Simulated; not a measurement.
`P[SeH]` + `FCO[SiH2][SiH3]` → `FCO[SiH2][SeH]` + `[SiH3]P`  (redistribution)

Program: an electronic-structure code. Geometries: PBE0-D4/def2-TZVP. ΔE: electronic, gas phase. CCSD(T)/CBS adds triple-zeta CCSD(T) − MP2 to the extrapolated MP2 energy (def2 sets, frozen cores). This one scheme is used for every species. For Se outer-core shells are correlated without core-valence functions, which leaves a few kJ/mol of doubt a bond. Scalar relativity is left out up to krypton. Each species was taken in one conformer, which may not be the lowest.

`P[SeH]`:

Z-matrix (Å, degrees):
```
P
Se 1 2.263
H 1 1.419 2 96.7
H 1 1.419 2 96.7 3 -93.8
H 2 1.468 1 92.8 3 -133.1
```

`FCO[SiH2][SiH3]`:

Z-matrix (Å, degrees):
```
C
O 1 1.368
F 1 1.379 2 110.6
H 1 1.098 2 112.0 3 118.7
H 1 1.092 2 108.8 3 -118.0
Si 2 1.667 1 124.2 3 -60.4
Si 6 2.349 2 111.9 1 -39.4
H 6 1.486 2 110.7 1 83.3
H 6 1.484 2 104.8 1 -159.6
H 7 1.488 6 111.0 2 -56.1
H 7 1.488 6 108.1 2 -175.3
H 7 1.487 6 111.5 2 65.1
```

`FCO[SiH2][SeH]`:

Z-matrix (Å, degrees):
```
C
O 1 1.374
F 1 1.376 2 110.4
H 1 1.096 2 111.5 3 -118.7
H 1 1.092 2 108.4 3 117.8
Si 2 1.654 1 125.6 3 61.8
Se 6 2.273 2 112.6 1 48.6
H 6 1.477 2 104.0 1 169.4
H 6 1.480 2 112.0 1 -68.9
H 7 1.469 6 92.8 2 71.0
```

`[SiH3]P`:

Z-matrix (Å, degrees):
```
Si
P 1 2.255
H 1 1.487 2 113.9
H 1 1.486 2 108.0 3 -121.2
H 1 1.486 2 108.0 3 121.2
H 2 1.421 1 93.8 3 -46.7
H 2 1.421 1 93.8 3 47.0
```

| species | HF/CBS(def2) energy (Eh) |
| --- | --- |
| `P[SeH]` | -2742.41123 |
| `FCO[SiH2][SiH3]` | -794.28471 |
| `FCO[SiH2][SeH]` | -2904.10705 |
| `[SiH3]P` | -632.61994 |

(1) Work out ΔE.

Largest T1 diagnostic among the species: 0.013.

Answers

(1) ΔE = (-2904.10705) + (-632.61994) − (-2742.41123) − (-794.28471) = -0.03105 Eh = -19.5 kcal/mol. CCSD(T)/CBS gives -20.0 kcal/mol.

From PBE to PBE0 (25 % exact exchange), in def2-TZVPP and without D4, ΔE moves by −1.1 kcal/mol.

Wall-clock times of runs on species here (5 to 12 atoms): PBE0-D4/def2-TZVPP single point (4 runs), 1.6 to 3.4 s each on 2 to 4 threads; PBE0-D4/def2-TZVP relaxation (4 runs), 12 to 45 s each on 2 to 4 threads; PBE0-D4/def2-TZVP vibrational analysis (2 runs), 38 to 87 s each on 2 threads; CCSD(T)/def2-TZVPP single point (4 runs), 10 s to 3.6 min each on 2 to 4 threads. They ran on various Arm Neoverse and Intel Xeon processors (where recorded). Some hosts were shared, and the program was a development build.
